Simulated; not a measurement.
Values are calculated unless marked as measured or tabulated.
Th3+, 87 electrons, occupied as [Xe] 4f14 5d10 5f1 6s1 6p6 7s1 (not the ground configuration). Level of theory: Dirac Kohn-Sham, PBE, spin-unpolarised, spherical densities, finite nucleus; open shells fill j = l - 1/2 first; Fermi nuclear charge, rms radius 5.7848 fm (a radial shooting solver on a logarithmic mesh with Libxc functionals). Some entries of the table are withheld. Estimate them.

| orbital | occ. | eigenvalue (eV) | <r^2> (bohr^2) | r(max) (bohr) |
|---|---|---|---|---|
| 1s1/2 | 2 | -109689.1 | 0.0002787 | 0.008453 |
| 2s1/2 | 2 | -20339.52 | 0.004121 | 0.05021 |
| 2p1/2 | 2 | -19617.61 | 0.002849 | 0.03601 |
| 2p3/2 | 4 | -16184.97 | 0.004017 | 0.04469 |
| 3s1/2 | 2 | -5114.530 | (1) | 0.1415 |
| 3p1/2 | 2 | -4782.491 | 0.02397 | 0.1311 |
| 3p3/2 | 4 | -3996.322 | 0.03013 | 0.1484 |
| 3d3/2 | 4 | -3459.486 | 0.02267 | 0.1144 |
| 3d5/2 | 6 | -3298.113 | 0.02432 | 0.1190 |
| 4s1/2 | 2 | -1303.414 | 0.1243 | 0.3156 |
| 4p1/2 | 2 | -1154.067 | (2) | 0.3117 |
| 4p3/2 | 4 | -951.4715 | (3) | 0.3455 |
| 4d3/2 | 4 | -710.5422 | 0.1530 | 0.3337 |
| 4d5/2 | 6 | -673.0559 | 0.1621 | 0.3436 |
| 4f5/2 | 6 | -357.0440 | 0.1588 | (4) |
| 4f7/2 | 8 | -347.4881 | 0.1635 | (5) |
| 5s1/2 | 2 | -305.2777 | 0.5455 | 0.6612 |
| 5p1/2 | 2 | -248.3304 | 0.5968 | 0.6821 |
| 5p3/2 | 4 | -201.9706 | 0.7329 | 0.7539 |
| 5d3/2 | 4 | -118.3446 | 0.9493 | 0.8219 |
| 5d5/2 | 6 | -111.5277 | 1.009 | 0.8459 |
| 6s1/2 | 1 | -69.4415 | 2.601 | 1.414 |
| 6p1/2 | 2 | -52.7936 | (6) | 1.542 |
| 6p3/2 | 4 | -44.5962 | (7) | 1.718 |
| 5f5/2 | 1 | (8) | 2.638 | 1.136 |
| 5f7/2 | 0 | (9) | 2.746 | 1.157 |
| 6d3/2 | 0 | -24.5542 | 7.073 | 2.196 |
| 6d5/2 | 0 | -23.7256 | 7.501 | 2.265 |
| 7s1/2 | 1 | -22.7579 | 12.18 | 3.111 |
| 7p1/2 | 0 | -18.2404 | 15.80 | 3.540 |
| 7p3/2 | 0 | -16.5200 | 18.75 | 3.895 |
| 6f5/2 | 0 | -10.0042 | 26.20 | 4.414 |
| 6f7/2 | 0 | -9.9310 | 26.64 | 4.463 |

Answer. 
(1) 3s1/2 <r^2> (bohr^2): 0.02664
(2) 4p1/2 <r^2> (bohr^2): 0.1243
(3) 4p3/2 <r^2> (bohr^2): 0.1524
(4) 4f5/2 r(max) (bohr): 0.2942
(5) 4f7/2 r(max) (bohr): 0.2986
(6) 6p1/2 <r^2> (bohr^2): 3.202
(7) 6p3/2 <r^2> (bohr^2): 3.983
(8) 5f5/2 eigenvalue (eV): -27.6229
(9) 5f7/2 eigenvalue (eV): -26.9222

The calculation behind this took 0.28 s of wall time on one thread (processor not recorded).
